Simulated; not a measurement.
C2H7ISi (`C[SiH](C)I`). The species carries charge 0 and has multiplicity 1. I takes the def2 core potential. The geometry is a stationary point of PBE0-D4/def2-TZVP.

```xyz
11

C     1.370    0.508    0.644
Si    0.141   -0.616   -0.191
C    -1.438    0.261   -0.642
I    -0.401   -2.459    1.347
H     0.944    0.938    1.553
H     1.645    1.324   -0.030
H     2.276   -0.037    0.914
H     0.746   -1.256   -1.387
H    -1.911    0.689    0.245
H    -1.226    1.072   -1.345
H    -2.146   -0.425   -1.110
```

What is the dipole moment at PBE/def2-TZVPP? (Estimate.)

Computed: 2.24 D, with components (0.19, 2.07, -0.82) D in this frame, pointing from negative to positive charge.

And with r2SCAN, B3LYP, ωB97M-V? (Best estimate.)

The calculation gave: r2SCAN 2.33 D, B3LYP 2.28 D, ωB97M-V 2.34 D.

Give the Mulliken charges with PBE, r2SCAN, B3LYP in def2-TZVPP. (Estimate.)

Computed: 
```
atom    PBE  r2SCAN  B3LYP
  C1  -0.36   -0.30  -0.37
 Si2   0.31    0.41   0.40
  C3  -0.36   -0.30  -0.37
  I4  -0.20   -0.22  -0.22
  H5   0.11    0.08   0.11
  H6   0.11    0.08   0.10
  H7   0.12    0.09   0.11
  H8  -0.07   -0.09  -0.08
  H9   0.11    0.08   0.11
 H10   0.11    0.08   0.10
 H11   0.12    0.09   0.11
```

B3LYP here is the variant with VWN-RPA as its local correlation; programs differ in this.

Wall-clock times of runs on this molecule (11 atoms): PBE0-D4/def2-TZVPP single point, 3.5 s; B97M-V/def2-TZVPP single point, 12 s; wB97M-V/def2-TZVPP single point, 13 s; PBE0-D4/def2-TZVP relaxation, 21 s; PBE0-D4/def2-TZVP vibrational analysis, 2.9 min. They ran on 4 threads of Arm Neoverse V2. The hosts were shared with other jobs. The program was a development build.
